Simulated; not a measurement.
The table gives one normalised radial function P(r) = r R(r) of Ac in [Rn] 6d1 7s2 (r in bohr). Calculated with a radial shooting solver on a logarithmic mesh with Libxc functionals: scalar-relativistic Kohn-Sham, SCAN, spin-polarised, spherical densities, finite nucleus; open shells are filled with parallel spins first (spin-orbit coupling, left out, can overturn this in heavy ions); meta-GGA in the generalised Kohn-Sham scheme; Fermi nuclear charge, rms radius 5.6697 fm.

r	P
0.0007894	0.0012
0.001096	0.0021
0.001533	0.0035
0.002129	0.0060
0.002979	0.0102
0.004135	0.0169
0.005787	0.0281
0.008033	0.0450
0.01124	0.0700
0.01573	0.1023
0.02184	0.1344
0.03056	0.1504
0.04242	0.1210
0.05936	0.0194
0.0824	-0.1268
0.1153	-0.2081
0.1601	-0.0811
0.224	0.2013
0.3134	0.2696
0.4351	-0.0790
0.6088	-0.4370
0.8452	-0.2172
1.183	0.4486
1.642	0.8383
2.297	0.6817
3.189	0.3183
4.463	0.0869
6.245	0.0135
8.669	0.0010
12.13	0.0000
16.84	0.0000

Which n and l does it have? It may be an empty orbital.

Answer. n = 6, l = 1: the number of nodes gives n - l - 1 = 4, the rise at small r (about r^(l+1), flatter next to the nucleus through relativity) gives l, and the extent must fit the shell. The curve is that of 6p down; the table hardly tells the two spins apart. 6p down: eigenvalue -20.561 eV, 4 radial nodes at r = 0.0622, 0.177, 0.411, 0.952 bohr, <r> = 1.97 bohr, 90 % of the charge inside 2.84 bohr.

Run time: the calculation behind this took 0.56 s on one thread (processor not recorded).
